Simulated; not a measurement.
Reactions of C₃H₆AlF, SMILES `C=C[CH2][AlH][F]`.

Isolated molecules relaxed with PBE0-D4/def2-TZVP; ΔE leaves out vibrations. CCSD(T)/CBS adds triple-zeta CCSD(T) − MP2 to the extrapolated MP2 energy (def2 sets, frozen cores). This one scheme is used for every species, atoms too. For atomizations the MP2-based limit and the directly extrapolated one differ by several kJ/mol either way, and by 10 to 25 for some Ge, Se and Sn compounds, so smaller differences from it don't rank the levels. Functionals use def2-TZVPP. Open shells (•) are unrestricted, without spin–orbit coupling. Spin–orbit coupling would lower the free atoms: a little for Al, C, F. Elements past krypton have def2 core potentials. For In, Sn outer-core shells are correlated without core-valence functions, so the limit isn't a true one: a few kJ/mol of doubt a bond, and 10 to 20 or more in all where bonds break to atoms. One conformer a species, not always the lowest. Close contacts that the SMILES don't draw, and that count in the energies: Al···F 2.09 Å in `F[CH2][Al]1[CH2][CH2]1`.

| reaction | B2PLYP (eV) | ωB97X-V (eV) |
| --- | --- | --- |
| `C=C[CH2][AlH][F]` + `[CH3][SnH2][Cl]` → `[CH3][SnH2][AlH][F]` + `C=CCCl` | 1.31 | 1.37 |
| `C=C[CH2][AlH][F]` + `[CH3][InH][Cl]` → `C=C[CH2][Al]([F])[Cl]` + `[CH3][InH2]` | -0.17 | -0.19 |
| `C=C[CH2][AlH][F]` + CH₄ → `C=C[CH2][AlH][CH3]` + H–F | 2.08 | 2.02 |
| `C=C[CH2][AlH][F]` + `F[CH]([SiH3])[Al]([F])[Cl]` → `[F][AlH][CH](F)[SiH3]` + `C=C[CH2][Al]([F])[Cl]` | 0.02 | 0.02 |
| `C=C[CH2][AlH][F]` + `C=C([SiH3])OC` → `C=C([SiH3])[O][AlH][F]` + `C=CCC` | -1.72 | -1.62 |
| `C=C[CH2][AlH][F]` → Al• + 3 C• + F• + 6 H• | 44.43 | 44.86 |
| `C=C[CH2][AlH][F]` + `C=C(O)[SiH3]` → `C=C([SiH3])[O][AlH][F]` + propene | -1.45 | -1.34 |
| `C=C[CH2][AlH][F]` + H–F → `F[CH2][AlH][F]` + ethylene | 0.89 | 0.92 |
| `C=C[CH2][AlH][F]` → `F[C@H]1C[C@@H]1[AlH2]` | 3.17 | 2.92 |
| `C=C[CH2][AlH][F]` → `F[CH2][Al]1[CH2][CH2]1` | 3.75 | 3.62 |

(1) Give the CCSD(T)/CBS values in the same order. (Estimate.)

Largest T1 diagnostic: 0.018, for Al•.

Results:

(1) The calculation gave: 1.32, -0.17, 1.98, 0.01, -1.71, 44.89, -1.38, 1.05, 3.21, 3.78 eV.

Wall times of runs on species here (2 to 14 atoms): PBE0-D4/def2-TZVPP single point (21 runs), 0.15 to 4.5 s each; wB97X-V/def2-TZVPP single point (21 runs), 0.4 to 12 s each; PBE0-D4/def2-TZVP relaxation (21 runs), 0.76 s to 2.2 min each; CCSD(T)/def2-TZVPP single point (21 runs), 0.25 s to 5.6 min each; PBE0-D4/def2-TZVP vibrational analysis (18 runs), 1.2 s to 3.7 min each. They ran on 2 to 4 threads of various AMD EPYC, Arm Neoverse and Intel Xeon processors (where recorded). Some hosts were shared with other jobs. The program was a development build.
